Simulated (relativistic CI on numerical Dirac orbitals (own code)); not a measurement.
Method of calculation: Dirac-Coulomb-Breit CI, separate exchange-only KLI orbitals for each configuration, QED by a radiative potential, unscaled Slater integrals (own radial code, finite nucleus).

The strongest absorption lines from the ground level of an ion, among the configurations computed and to levels below about 38700 eV (vacuum wavelength in nm, gf): 0.03338 (0.053), 0.03436 (0.059), 0.03443 (0.0012), 0.04174 (0.15), 0.04526 (0.00068), 0.04566 (0.27), 0.13794 (0.53), 3.4624 (0.0055).

Which ion is it?
A. Th LXXXVII
B. Fl CXI
C. Sg CIII
D. Cf XCV

C. Sg CIII has 4 electrons and the ground level 2s2 1S_0; the strongest line goes to 2s.2p 1P°_1. The pattern of lines fixes the number of electrons, and along that sequence the line energies rise steadily with the charge (about as its square where n changes within one kind of shell, about linearly where n is kept but much faster in heavy ions where fine structure, which grows about as Z⁴, sets the gap, and irregularly where shells cross), which fixes Z. Configurations outside the model, such as inner-shell arrays, can give stronger lines. At this charge energies of transitions that change n are usually good to better than 1 %, and those within a shell (Δn = 0) to a few per cent.

LS names give the leading component of a level, which can be under half, so a name can repeat, a term be missing and a line seem to break the LS rules.

Cost: the run behind this took 1.1 s (wall time) on one thread (processor not recorded).
